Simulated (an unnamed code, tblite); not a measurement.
Cost and result up the ladder for Si₃₁H₃₆, a nanocrystal cut from cubic silicon (67 atoms). The state is a singlet with charge 0. Geometry: PBE-D4/def2-SVP.

Cartesian coordinates in Å:
```
Si 0.793 -4.105 -2.205
Si 0.964 -0.561 -4.568
Si 1.925 -3.814 1.357
Si 3.125 -0.515 2.887
Si 2.048 2.633 -2.859
Si 3.152 2.694 0.775
Si 1.955 -0.619 -0.790
Si -1.687 -1.115 -1.712
Si -0.601 -1.002 2.023
Si -0.583 2.178 -0.093
Si -1.853 -4.250 0.497
Si -1.579 2.099 -3.862
Si -4.431 1.574 -0.716
Si 0.596 2.313 3.593
Si -3.102 1.809 2.815
Si 2.292 -2.948 -0.803
Si 2.393 0.301 -2.911
Si -1.407 -3.452 -1.676
Si -1.256 -0.236 -3.853
Si 3.464 0.359 0.728
Si 3.431 -2.849 2.889
Si -0.288 -3.332 2.000
Si 0.917 -0.018 3.530
Si 3.555 3.622 -1.348
Si -0.183 3.070 -2.232
Si 0.934 3.154 1.421
Si -0.248 -0.141 -0.133
Si -3.955 -0.676 -1.253
Si -2.744 -0.517 2.863
Si -2.785 2.605 0.621
Si -1.588 2.827 4.300
H 0.936 -5.580 -1.913
H 1.093 -3.892 -3.666
H 1.170 0.231 -5.838
H 1.253 -2.008 -4.868
H 2.118 -5.313 1.312
H 4.086 0.146 3.848
H 2.268 3.176 -4.253
H 4.085 3.291 1.803
H -1.759 -5.756 0.503
H -3.246 -3.863 0.929
H -1.185 2.637 -5.217
H -3.024 2.452 -3.623
H -4.632 2.353 -1.990
H -5.732 1.610 0.051
H 1.619 2.930 4.519
H -4.523 2.115 3.232
H 3.720 -3.227 -1.216
H 3.838 0.022 -3.257
H -2.377 -4.075 -2.655
H -2.215 -0.883 -4.826
H 4.869 0.046 0.263
H 4.847 -3.188 2.489
H 3.187 -3.398 4.274
H -0.534 -3.861 3.394
H 0.643 -0.605 4.897
H 4.973 3.347 -1.785
H 3.351 5.117 -1.305
H -0.401 4.565 -2.181
H 0.710 4.650 1.415
H -4.418 -1.562 -0.126
H -4.748 -1.054 -2.482
H -3.815 -1.241 2.088
H -2.789 -1.007 4.290
H -3.014 4.100 0.611
H -1.820 2.319 5.702
H -1.790 4.322 4.297
```

The unnamed code on 4 threads of AMD EPYC 7R13 on a shared host and a share (37 GiB) of an NVIDIA H100 80GB HBM3; xTB runs through tblite on one thread. Times are rough, summed over both states, and most runs start from the orbitals of an earlier one. PBE0-D4/def2-SVP serves as the yardstick here, not as an exact answer. The other state is a triplet.

The xTB rows come from tblite. Single mean-field runs in def2-SVP are fitted with def2-universal-jkfit. HOMO above LUMO, or a gap near zero within one spin, warns that the state may not be the lowest or that an electron is smeared out.

xTB has no spin-polarisation term.

```json
{"level": "GFN1-xTB", "functions": "351", "vertical triplet (eV)": "2.47", "difference from PBE0-D4/def2-SVP (eV)": "-1.95", "remarks": "–"}
{"level": "PBE0-D4/def2-SVP (with forces)", "functions": "738", "vertical triplet (eV)": "4.42", "difference from PBE0-D4/def2-SVP (eV)": "0.00", "remarks": "–"}
{"level": "GFN2-xTB", "functions": "315", "vertical triplet (eV)": "2.64", "difference from PBE0-D4/def2-SVP (eV)": "-1.78", "remarks": "–"}
{"level": "PBE-D4/def2-SVP", "functions": "738", "vertical triplet (eV)": "3.73", "difference from PBE0-D4/def2-SVP (eV)": "-0.70", "remarks": "gap within one spin near zero (triplet)"}
```

(1) Estimate how long each takes.

## Answers

(1) PBE-D4/def2-SVP 22 s; PBE0-D4/def2-SVP (with forces) 53 s. On shared hardware such times vary by a factor of up to 3.

Wall time of the runs with 67 atoms in the input: PBE-D4/def2-SVP single point in the unnamed code (2 runs), 5 to 17 s each on one NVIDIA H100 GPU, with 4 threads; PBE0-D4/def2-SVP single point in the unnamed code (2 runs), 9.5 to 43 s each on one NVIDIA H100 GPU, with 4 threads. They ran on 4 threads of AMD EPYC 7R13, plus one NVIDIA H100 GPU. The machines and some GPUs were shared, so the times are rough. The unnamed code was a development build.
